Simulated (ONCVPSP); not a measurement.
## Scattering properties, ONCV potential for gallium (Ga)

- Element: gallium (Ga)
- Generator: ONCVPSP 4.0.1
- Type: optimised norm-conserving Vanderbilt (ONCV)
- Functional: Wu-Cohen
- Relativity: scalar-relativistic
- Frozen core: [Ar] 3d10
- Valence charge: 3
- Reference configuration: 4s2 4p1
- Partial waves: 4s: rc 2.05 bohr, ncon 4, nbas 8, qcut 3.2 1/bohr, 2 projectors, debl 2.2 Ha; 4p: rc 2.25 bohr, ncon 3, nbas 8, qcut 3.2 1/bohr, 3 projectors, debl 3.8 Ha
- Local potential: polynomial inside 1.40 bohr (lpopt 5, dvloc0 -1 Ha)
- Core correction: Teter function, fcfact 4.75, rcfact 1.25

The phase is arctan(r·R′/R) of the radial function R(r), unwrapped; energies in Ha, scanned from -2 to 5 Ha. A pole is an energy at which the radial function vanishes at the test radius. The pseudo phase is shifted by a multiple of π to meet the all-electron one at the reference energy, and phase errors are pseudo minus all-electron; the curves can meet again beyond the range given. Levels narrower than the energy grid can be missing from the lists of poles.

| channel | radius (bohr) | reference energy (Ha) | poles, all-electron | poles, pseudo | unbroken range about the reference energy with phases within 0.05 rad | phase error 1 Ha above the reference energy (rad) |
| --- | --- | --- | --- | --- | --- | --- |
| s | 2.08 | -0.33 | 1.09 | 1.09, 2.90 | below 2.7 | -0.000 |
| p | 2.29 | -0.09 | 1.27 | 1.26 | the whole range | -0.001 |

Note: no bound ghost flagged; GHOST(+) flagged for s at 78.5 eV, p at 299.9 eV.

Phases in the p channel:

```csv
E (Ha),all-electron,pseudo
-1.98,1.256,1.255
-1.62,1.200,1.200
-1.26,1.111,1.110
-0.90,0.940,0.939
-0.54,0.524,0.524
-0.18,-0.425,-0.425
0.18,-1.096,-1.096
0.54,-1.355,-1.355
0.90,-1.484,-1.484
1.26,-1.569,-1.570
1.62,-1.640,-1.641
1.98,-1.715,-1.716
2.34,-1.817,-1.818
2.70,-2.006,-2.007
3.06,-2.547,-2.548
3.42,-3.758,-3.757
3.78,-4.277,-4.277
4.14,-4.454,-4.454
4.50,-4.542,-4.542
4.86,-4.595,-4.596
```

The ONCVPSP run behind this needed 4.1 s on one thread (processor not recorded).
